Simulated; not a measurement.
Problem. These are the eigenvalues of the occupied orbitals of an atom or ion with whole-number occupations (eV). All-electron calculation, scalar-relativistic Kohn-Sham, BLYP, spin-polarised, spherical densities, finite nucleus; Fermi nuclear charge, rms radius of each element as measured or else 0.836 A^(1/3) + 0.57 fm. Program: a radial shooting solver on a logarithmic mesh with Libxc functionals.

orbital  eigenvalue
1s down   -165770.4
1s up     -165770.4
2s up     -32904.30
2s down   -32904.22
2p up     -25661.97
2p down   -25661.91
3s up     -8714.865
3s down   -8714.841
3p up     -6764.682
3p down   -6764.656
3d up     -5436.440
3d down   -5436.391
4s up     -2444.248
4s down   -2444.189
4p up     -1811.467
4p down   -1811.413
4d up     -1305.337
4d down   -1305.273
4f up     -813.8309
4f down   -813.7697
5s up     -634.7645
5s down   -634.6176
5p up     -427.8082
5p down   -427.6791
5d up     -248.8152
5d down   -248.6834
6p up      -90.8094
6p down    -89.6863
5f up      -84.2198
5f down    -83.8987
6d up      -47.3269
7s up      -43.9469
7s down    -42.9407

Which element is it, and in what charge state? The configuration may be excited. Open shells, if any, are filled with parallel spins first.

Solution. Z = 106, seaborgium, charge +4: Sg4+ in [Xe] 4f14 5d10 5f14 6p6 6d2 7s2. The list shows which subshells hold electrons but not how many an open one holds; the 1s level, -6092 hartree, gives Z - s = 110.4 by -(Z - s)^2/2, which with screening and relativity narrows Z to a few neighbours, and the depths of the outer levels then fix element, charge and occupations together.

Run time: the run behind this took 0.26 s of wall time on one thread (processor not recorded).
